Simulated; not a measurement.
Reactions of C₂H₉NSSi, SMILES `C[Si](C)(N)S`.

Gas-phase electronic energies from the program, PBE0-D4/def2-TZVP geometries. CBS: MP2 limit from def2 TZ/QZ plus the TZ coupled-cluster correction, frozen cores. This one scheme is used for every species. DFT in def2-TZVPP. B3LYP here is the variant with VWN-RPA as its local correlation; programs differ in this. Each species was taken in one conformer, which may not be the lowest.

```tsv
reaction	B3LYP-D4 (kJ/mol)	CCSD/CBS(def2) (kJ/mol)	PBE0-D4 (kJ/mol)
`C[Si](C)(N)S` + NH₃ → `C[Si](N)(N)S` + CH₄	-69	-68	-64
`C[Si](C)(N)S` + H–F → `C[Si](C)(F)S` + NH₃	-89	-87	-83
`C[Si](C)(N)S` + `NCCS` → `C[Si](C)(S)S` + `NCCN`	22	23	16
`C[Si](C)(N)S` + `CC(=N)S` → `C/N=C(\C)S` + `C[SiH](N)S`	77	80	79
`C[Si](C)(N)S` + H–F → `C[Si](C)(N)F` + H₂S	-97	-95	-84
```

Q: Give the CCSD(T)/CBS values in the same order. (An estimate is asked.)

A: The calculation gave: -67, -85, 22, 81, -90 kJ/mol.

Largest T1 diagnostic: 0.013, for `CC(=N)S`.

Wall times of runs on species here: PBE0-D4/def2-TZVP vibrational analysis (11 runs), 1.2 s to 4.3 min each. They ran on 2 to 4 threads of various AMD EPYC, Arm Neoverse and Intel Xeon processors (where recorded). Some shared hosts; development build.
